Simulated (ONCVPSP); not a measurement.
**LDA (Perdew-Zunger) ONCV dataset for americium, scalar-relativistic all-electron reference.**

americium (Am), optimised norm-conserving Vanderbilt (ONCV), made with ONCVPSP 4.0.1 (LDA (Perdew-Zunger), scalar-relativistic). Core [Xe] 4f14 5d10 5f6, reference 6s2 6p6 6d1 7s2. Waves: 6s+7s: rc 2.10 bohr, ncon 4, nbas 7, qcut 5.1 1/bohr, 2 projectors; 6p: rc 1.85 bohr, ncon 3, nbas 7, qcut 4.8 1/bohr, 2 projectors, debl 1.1 Ha; 6d: rc 3.60 bohr, ncon 4, nbas 7, qcut 5.1 1/bohr, 2 projectors, debl 2.2 Ha. Local part: polynomial inside 1.50 bohr (lpopt 5, dvloc0 0 Ha). Core correction: Teter function, fcfact 4.75, rcfact 1.5.

Q: Estimate the cutoffs (Ha) at which the residual kinetic energy of the hardest occupied pseudo-wave falls to 1 and 0.1 mHa per electron.

A: 12 Ha and 47 Ha.

Q: Does the potential have ghost states?

A: No bound ghost flagged; GHOST(+) flagged for s at 11.7 eV, p at 107.5 eV.

Its largest configuration-test error is -11 meV (6s2 6p6 6d1 7s0). 1 of 4 tests not solved or not reliable.

Timing: the ONCVPSP run behind this took 6.2 s of wall time on one thread (processor not recorded).
